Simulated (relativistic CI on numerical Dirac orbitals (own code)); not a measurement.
## What each ingredient does to the levels of Hs LII

Base calculation: Dirac-Coulomb-Breit CI, orbitals from a KLI potential per configuration, a model potential for QED, unscaled Slater integrals.

Configurations in the expansion (outside the closed core [Ar] 3d10): 4s2 4p6 4d10 4f11, 4s2 4p6 4d9 4f12, 4s2 4p6 4d10 4f10 5s, 4s2 4p6 4d8 4f13, 4s2 4p6 4d10 4f9 5s2, 4s2 4p5 4d10 4f12, 4s2 4p6 4d10 4f10 5p, 4s2 4p6 4d10 4f9 5s 5p, 4s2 4p6 4d9 4f11 5s, 4s2 4p6 4d10 4f10 5d, 4s2 4p4 4d10 4f13, 4s2 4p6 4d9 4f10 5s2, 4s 4p6 4d10 4f12, 4s2 4p6 4d10 4f9 5p2, 4s2 4p5 4d9 4f13, 4s2 4p6 4d10 4f10 6s, 4p6 4d10 4f13, 4s 4p6 4d9 4f13, 4s 4p5 4d10 4f13, 4s 4p6 4d10 4f11 5s, 4p6 4d10 4f12 5s, 4p6 4d10 4f12 5p, 4p6 4d10 4f11 5s2. Levels of other configurations are missing.

The lowest level and the first level of each name with at least 55 % of one term (blank where a level has no safe partner in the second run):

```tsv
Level	Base (eV)	Shift (eV)
4s2 4p6 4d10 4f11 4I°_15/2	0.000	0.000
4s2 4p6 4d10 4f11 2D°_5/2	16.522	0.000
4s2 4p6 4d10 4f11 4I°_13/2	29.828	0.000
4s2 4p6 4d10 4f11 4F°_7/2	37.179	0.000
4s2 4p6 4d10 4f11 4G°_9/2	40.779	0.000
4s2 4p6 4d10 4f11 2P°_1/2	43.307	0.000
4s2 4p6 4d10 4f11 2I°_13/2	44.180	0.000
4s2 4p6 4d10 4f11 2L°_17/2	46.177	0.000
4s2 4p6 4d10 4f11 4D°_7/2	47.133	0.000
4s2 4p6 4d10 4f11 2G°_7/2	58.518	0.000
4s2 4p6 4d10 4f11 4I°_11/2	62.680	0.000
4s2 4p6 4d10 4f11 2K°_13/2	71.798	0.000
4s2 4p6 4d10 4f11 2L°_15/2	75.892	0.000
4s2 4p6 4d10 4f11 4D°_1/2	77.967	0.000
4s2 4p6 4d10 4f10 5s 6I_15/2	459.324	+1.576
```

At this charge energies of transitions that change n are usually good to better than 1 %, and those within a shell (Δn = 0) to a few per cent.

(1) One thing was changed in a second run, which moved the levels as shown. Which?
A. Breit term removed
B. QED terms removed
C. configuration mixing switched off
D. P86 correlation estimate

Answers

(1) D. P86 correlation estimate. A correlation estimate moves all levels of a configuration together before mixing; mixed levels move by a weighted share.

LS names give the leading component of a level, which can be under half, so a name can repeat, a term be missing and a line seem to break the LS rules.

Timing: two timed runs behind this took 17 s of wall time each, on one thread (processor not recorded).
